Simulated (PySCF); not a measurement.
Species: C6H6F2N (doublet state).
Cartesian coordinates in Å at the GFN2-xTB level; atoms count from 1:
```xyz
15
C6H6F2N angstrom
N      2.400   -0.100   -0.248
C      1.033    0.012   -0.128
C      0.233   -1.091    0.027
F      0.795   -2.332   -0.029
C     -1.234   -1.076    0.251
C     -1.782    0.306    0.268
C     -0.961    1.372    0.104
F     -1.498    2.615    0.125
C      0.420    1.283   -0.092
H      2.877    0.675   -0.677
H      2.751   -1.010   -0.496
H     -1.471   -1.591    1.196
H     -1.732   -1.675   -0.528
H     -2.840    0.440    0.414
H      1.006    2.179   -0.210
```

The hyperfine couplings belong to this conformer and change with its torsions.

As a line formula: `NC1=C(F)C[CH]C(F)=C1` [radical].

Method used: PySCF, UKS B3LYP, pcH-1 on C F H N, non-relativistic, mean-field spin-orbit, GIAO. Isolated species at its GFN2-xTB geometry, gas phase. Couplings are sensitive to structure, and on GFN2-xTB geometries they can be far from those on DFT ones. The SCF solution wasn't tested for stability. ⟨S²⟩ is 0.784 where a pure state has 0.75.

What is the g tensor, term by term?

```
                    Δg (ppm)     1     2     3
relativistic mass correction  -152  -152  -152
            gauge correction    -3    32    30
   orbital Zeeman/spin–orbit   -30   991  1353
                       total  -185   871  1230
```

So g = 2.00213, 2.00319, 2.00355 and g_iso = 2.00296; the tensor is rhombic: the two nearest values differ by 25 % of g3 − g1. Axes: g2 points within 3° of the C2–C9 bond.

At 9.758 GHz, how far is the centre of the isotropic spectrum from where a free electron (g = 2.002319) resonates?

B = hν/(g μB) with μB/h = 13.99624 MHz/mT gives 348.19 mT for the free electron and 348.08 mT at g_iso, 0.11 mT lower.

Average each term over the three axes. Which is largest in size?

The orbital-Zeeman/spin–orbit term 771, the mass correction -152 and the gauge correction 19 ppm, for a total of 639 ppm. The orbital-Zeeman/spin–orbit term is the largest in size. The mass correction is the same along every axis, so the anisotropy comes from the other two: their spans along these axes are 35 (gauge) and 1383 ppm (orbital Zeeman/spin–orbit).

In a frozen sample, at which fields do the three g values resonate at 9.5, 34, 94 and 263 GHz (hyperfine left aside), and which band first spreads them over more than twice a line width of 0.5 mT?

```tsv
band	GHz	B(g3) mT	B(g2) mT	B(g1) mT	spread mT
X	9.5	338.78	338.84	339.01	0.24
Q	34.0	1212.46	1212.68	1213.32	0.86
W	94.0	3352.09	3352.70	3354.46	2.37
J	263.0	9378.73	9380.42	9385.36	6.63
```

The spread grows in proportion to the frequency. W band is the first where it exceeds 1.0 mT.

The largest Mulliken spin populations are on C9 (+0.53), C3 (+0.41), C6 (+0.39) and C7 (-0.17). Three atoms exceed +0.15. The positive populations add up to 1.48 and the negative ones to -0.48, together 2S = 1. The angles at C9 add up to 360.0°, so it is planar.

The HOMO–LUMO gaps are 5.10 eV among the α and 3.32 eV among the β orbitals.

The SMILES draws the unpaired electron on C6; the largest computed Mulliken spin population is on C9 (0.53 against 0.39).

Timing: the PySCF run behind this (15 atoms in its input) took 77 s of wall time on one thread of Arm Neoverse V1, with a peak memory of 0.98 GiB. The host was shared, so the time is rough.
